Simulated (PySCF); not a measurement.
Ionisation energy of Cf⁵⁶⁺ by level of theory

Cf⁵⁶⁺ [Kr] 4d6 (5D) → Cf⁵⁷⁺ [Kr] 4d5 (6S), as a difference of total energies. All numbers are calculated (PySCF 2.14, the spin-free X2C one-electron Hamiltonian (Gaussian nucleus), in an even-tempered Gaussian basis (18 s from 8.3 bohr⁻², ratio 2.5; 14 p from 11 bohr⁻², ratio 2.5; 8 d from 11 bohr⁻², ratio 2.5; 4 f from 48 bohr⁻², ratio 2.7; 3 g from 72 bohr⁻², ratio 2.7)). Correlated levels: outer shells: [Ar] 3d10 frozen; virtual orbitals above 40 to 60 times the deepest correlated orbital energy dropped. The calculations carry no spin-orbit coupling.

```csv
method,ionisation energy (eV)
UHF,3525.7
LDA,3529.5
PBE,3529.7
PBE0,3529.3
r2SCAN,3528.5
MP2 (outer shells),3526.1
SCS-MP2 (outer shells),3526.2
```

Spin-orbit coupling is strong in these open shells (close to jj coupling). The scalar numbers leave it out and a first-order estimate fails, so it can dominate the gap to the real levels.

Breit and QED terms and the two-electron picture change are absent.

For comparison: 3503 ± 5 eV (theoretical estimate listed by NIST; NIST Atomic Spectra Database, ionization energies).
